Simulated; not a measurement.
Computed with an electronic-structure code on PBE0-D4/def2-TZVP structures; ΔE is electronic, products minus reactants. CCSD(T)/CBS is the MP2 limit (def2-TZVPP, def2-QZVPP) plus CCSD(T) − MP2 in def2-TZVPP, frozen cores. This one scheme is used for every species. DFT in def2-TZVPP. B3LYP here is the variant with VWN-RPA as its local correlation; programs differ in this. Each species was taken in one conformer, which may not be the lowest. Close contacts that the SMILES don't draw, and that count in the energies: Al···F 2.01 Å in `FC[SiH2][NH][AlH2]`.

`FC[SiH2][NH][AlH2]` + NH₃ → `NC[SiH2][NH][AlH2]` + H–F  (substitution at a C–F bond)

```json
{"level": "ωB97M-V", "ΔE (kJ/mol)": "12.3"}
{"level": "B3LYP", "ΔE (kJ/mol)": "10.1"}
```

(1) What does CCSD(T)/CBS give? (Estimate.)

Largest T1 diagnostic among the species: 0.012.

Answers

(1) The program gave: +3.2 kJ/mol. The listed levels differ from it by 9.1, 6.9 kJ/mol.

In def2-TZVPP, CCSD(T) changes the Hartree–Fock value by −9.4 kJ/mol (the triples alone add −0.0 kJ/mol) and MP2 changes it by −17.5 kJ/mol.

CCSD(T)/CBS has its own doubt, a few kJ/mol and more with outer-core shells, so smaller differences from it don't rank the levels.

Wall times of runs on species here (2 to 14 atoms): B97M-V/def2-TZVPP single point (2 runs), 0.45 to 1.2 s each on 2 threads; CCSD(T)/def2-TZVPP single point (4 runs), 0.25 s to 16 min each on 2 to 4 threads. They ran on AMD EPYC 7R13 or Arm Neoverse V1 (where recorded). Some hosts were shared, so the times are rough. The program was a development build.
